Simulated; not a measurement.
Reactions of `[SiH3][BH][GaH2]`.

Isolated molecules relaxed with PBE0-D4/def2-TZVP; ΔE leaves out vibrations. CBS: MP2 limit from def2 TZ/QZ plus the TZ coupled-cluster correction, frozen cores. This one scheme is used for every species. DFT in def2-TZVPP. For Br, Ga outer-core shells are correlated without core-valence functions, which leaves a few kJ/mol of doubt a bond. Scalar relativity is left out up to krypton. Each species was taken in one conformer, which may not be the lowest.

| reaction | CCSD(T)/CBS(def2) (kJ/mol) |
| --- | --- |
| `[SiH3][BH][GaH2]` + CH₃SH → `CSB[SiH3]` + `[GaH3]` | -113 |
| `[SiH3][BH][GaH2]` + `O=C([SiH3])S` → `O=C([SiH3])S[SiH3]` + `[BH2][GaH2]` | ? |
| `[SiH3][BH][GaH2]` + `N=C=CN` → `N=C=CNB[SiH3]` + `[GaH3]` | -155 |
| `[SiH3][BH][GaH2]` + `OC1=CC1` → `[SiH3]OC1=CC1` + `[BH2][GaH2]` | ? |
| `[SiH3][BH][GaH2]` + `C#CN[SiH3]` → `C#[C][GaH2]` + `[SiH3]BN[SiH3]` | -236 |
| `[SiH3][BH][GaH2]` + `N[SiH](F)Br` → `F[SiH](Br)N[SiH3]` + `[BH2][GaH2]` | ? |
| `[SiH3][BH][GaH2]` + `BO` → `BOB[SiH3]` + `[GaH3]` | -97 |
| `[SiH3][BH][GaH2]` + `BO[SiH2]C` → `BOB[SiH3]` + `C[SiH2][GaH2]` | -23 |
| `[SiH3][BH][GaH2]` + `[OH][Al]([F])[F]` → `[F][Al]([F])[O][SiH3]` + `[BH2][GaH2]` | -111 |
| `[SiH3][BH][GaH2]` + `CBCl` → `Cl[BH][GaH2]` + `CB[SiH3]` | 23 |

(1) Fill in the missing values. (Estimate.)

Largest T1 diagnostic: 0.017, for `O=C([SiH3])S`.

Answers

(1) The program gave: `[SiH3][BH][GaH2]` + `O=C([SiH3])S` → `O=C([SiH3])S[SiH3]` + `[BH2][GaH2]`: -66.7 kJ/mol; `[SiH3][BH][GaH2]` + `OC1=CC1` → `[SiH3]OC1=CC1` + `[BH2][GaH2]`: -87.4 kJ/mol; `[SiH3][BH][GaH2]` + `N[SiH](F)Br` → `F[SiH](Br)N[SiH3]` + `[BH2][GaH2]`: -58.7 kJ/mol.

Wall-clock times of runs on species here (4 to 13 atoms): PBE0-D4/def2-TZVPP single point (25 runs), 0.35 to 7 s each; PBE0-D4/def2-TZVP vibrational analysis (20 runs), 7.5 s to 3.2 min each. They ran on 2 to 4 threads of various AMD EPYC, Arm Neoverse and Intel Xeon processors (where recorded). Some hosts were shared, so the times are rough. The program was a development build.
